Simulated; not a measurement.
Results of a calculation; reference values are marked as such.
Species: the polonium ion Po3+. Configuration: [Xe] 4f14 5d10 6s1 6p1 7s1 (not the ground configuration). Level of theory: Dirac Kohn-Sham, PBE, spin-unpolarised, spherical densities, finite nucleus; open shells fill j = l - 1/2 first; Fermi nuclear charge, rms radius 5.5628 fm (a radial shooting solver on a logarithmic mesh with Libxc functionals).

Normalised radial functions P(r) = r R(r) (large component), r in bohr:

r	6p1/2
0.003403	0.0196
0.004649	0.0280
0.006351	0.0400
0.008746	0.0572
0.01195	0.0791
0.01645	0.1051
0.02248	0.1275
0.03071	0.1336
0.04229	0.1019
0.05777	0.0180
0.07956	-0.1057
0.1087	-0.1865
0.1485	-0.1212
0.2045	0.1043
0.2794	0.2673
0.3847	0.1120
0.5256	-0.2602
0.7181	-0.4082
0.9889	-0.0558
1.351	0.5051
1.86	0.8027
2.542	0.6507
3.472	0.3112
4.782	0.0780
6.533	0.0088
8.996	0.0003
12.29	0.0000

6p1/2: eigenvalue -35.975 eV, 4 radial nodes at r = 0.0607, 0.179, 0.425, 1.02 bohr, <r> = 2.15 bohr, 90 % of the charge inside 3.09 bohr.

The calculation behind this took 0.17 s on one thread (processor not recorded).
